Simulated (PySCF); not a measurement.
Isomers of C7H12BN.

All values: PBE0/def2-SVPD (PySCF) at PBE0-D3(BJ)/def2-SVP geometries, gas phase, one conformer each. Core orbitals are frozen in the response; Δα² is half the sum of the squared differences of the principal polarisabilities.

(1) Rank by polarisability anisotropy Δα, highest first.
A. `[BH3-][N+]1=CC=CC(C)=C1C`
B. `[BH3-:1][n+:2]1[cH:3][cH:4][c:5]([CH2:6][CH3:7])[cH:8][cH:9]1` with C4–C5–C6–C7 90°
C. `[CH3:1][CH:2]1[CH2:3][CH2:4][B:5]([C:6]#[N:7])[CH2:8][CH2:9]1` with C1–C2–C3–C4 176°, C2–C3–C4–B5 40°, C3–C4–B5–C6 166°, C4–B5–C8–C9 20°
D. `[BH3-:1][n+:2]1[cH:3][cH:4][cH:5][c:6]([CH2:7][CH3:8])[cH:9]1` with C5–C6–C7–C8 89°

## Answers

(1) B (9.67 Å³), A (8.58 Å³), D (7.97 Å³), C (6.28 Å³).

All values together:

```tsv
SMILES	μ (D)	HOMO (eV)	LUMO (eV)	α (Å³)	Δα (Å³)	ΔSCF removal energy (eV)
[BH3-][n+]1cccc(C)c1C	6.26	-7.25	-1.66	16.26	8.58	–
[BH3-][n+]1cccc(CC)c1	6.96	-7.19	-1.88	16.34	7.97	9.19
CC1CCB(C#N)CC1	4.03	-8.38	-2.11	14.54	6.28	10.13
[BH3-][n+]1ccc(CC)cc1	7.49	-7.13	-1.81	16.50	9.67	9.09
```

Conformers: `[BH3-:1][n+:2]1[cH:3][cH:4][cH:5][c:6]([CH2:7][CH3:8])[cH:9]1` with C5–C6–C7–C8 89°; `[CH3:1][CH:2]1[CH2:3][CH2:4][B:5]([C:6]#[N:7])[CH2:8][CH2:9]1` with C1–C2–C3–C4 176°, C2–C3–C4–B5 40°, C3–C4–B5–C6 166°, C4–B5–C8–C9 20°; `[BH3-:1][n+:2]1[cH:3][cH:4][c:5]([CH2:6][CH3:7])[cH:8][cH:9]1` with C4–C5–C6–C7 90°.

A dash marks a removal energy that wasn't run or isn't settled.

Timing: 4 timed runs behind this (TDDFT PBE0/def2-SVPD; inputs of 21 atoms) needed 5.4 to 10 min of wall time each, on one thread of Arm Neoverse V1 or Intel Xeon 6975P-C. The hosts were shared with other jobs.
